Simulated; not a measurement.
Basis sets compared for GeC4⁺. Total charge 1; doublet. Geometry B3LYP-D4/def2-SVP. The program on 4 threads of Intel Xeon 6975P-C on a shared host; times are rough, and most runs start from earlier orbitals.

```xyz
5

Ge   -0.174   -2.409    1.813
C     0.082    1.144   -0.861
C     0.006    0.067   -0.052
C     0.151    2.124   -1.596
C    -0.066   -0.928    0.696
```

At PBE0-D4/def2-SVP, PBE0-D4/def2-TZVP the charge 1 doublet is spin-contaminated (final ⟨S²⟩ up to 0.89, 0.75 for a pure state). The structure comes from a short search, and lower isomers may exist.

```
           level  functions  energy (Eh)  HOMO (eV)  LUMO (eV)  wall time
 PBE-D4/def2-SVP         88   -2228.0107     -12.18     -11.30      0.7 s
PBE0-D4/def2-SVP         88   -2228.0519     -13.08      -9.65     0.95 s
```

(1) Estimate the rows for PBE-D4/def2-TZVP (with forces), PBE0-D4/def2-TZVP.

Results:

(1) 
```tsv
level	functions	energy (Eh)	HOMO (eV)	LUMO (eV)	wall time
PBE-D4/def2-TZVP (with forces)	172	-2228.4358	-12.14	-11.37	1.5 s
PBE0-D4/def2-TZVP	172	-2228.4765	-13.02	-9.72	1.8 s
```
